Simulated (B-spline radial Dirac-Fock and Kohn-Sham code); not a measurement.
**Mt⁸¹⁺: L2-M45M45 lines in intermediate coupling**

System: meitnerium as Mt⁸¹⁺ in the configuration [Ar] 3d10 (predicted ground configuration).

Input file task.json (cfg lists n, l and occupation; rrms is the nuclear radius in fm):

```json
{"items": [{
  "Z": 109,
  "q": 81,
  "cfg": [[1, 0, 2], [2, 0, 2], [2, 1, 6], [3, 0, 2], [3, 1, 6], [3, 2, 10]],
  "A": 277,
  "rrms": 6.0196,
  "do": ["binding", "quiet", "double"]
}]}
```

Launch: `python xray_run.py task.json out`

These are calculated numbers from a radial finite-basis atomic code; the model is ΔSCF Dirac-Fock with Breit, self-energy and vacuum polarisation, finite nucleus, configuration average. The two-hole levels come from diagonalising the Coulomb interaction among the jj configurations; intensities are independent-particle Coulomb rates. Kinetic energies are from the vacuum level. Electron correlation is not included.

```tsv
kinetic energy (eV)	J	leading jj holes (weight)	leading LS term (weight)	intensity (%)
16862.0	0	M4M4 (1.00)	³P0 (0.57)	1.4
16901.1	2	M4M4 (1.00)	³F2 (0.65)	18.4
17310.0	4	M4M5 (1.00)	¹G4 (0.82)	67.3
17311.1	1	M4M5 (1.00)	³P1 (1.00)	0.9
17318.6	2	M4M5 (1.00)	³P2 (0.51)	1.2
17334.7	3	M4M5 (1.00)	³F3 (1.00)	8.3
17705.5	0	M5M5 (1.00)	¹S0 (0.57)	0.1
17739.6	2	M5M5 (1.00)	¹D2 (0.48)	1.5
17753.4	4	M5M5 (1.00)	³F4 (0.82)	0.8
```

The strongest line, by its leading LS label ¹G4, lies at 17310.0 eV. The mean weight of the leading component is 1.00 in jj and 0.71 in LS coupling, so jj labels describe these levels better.
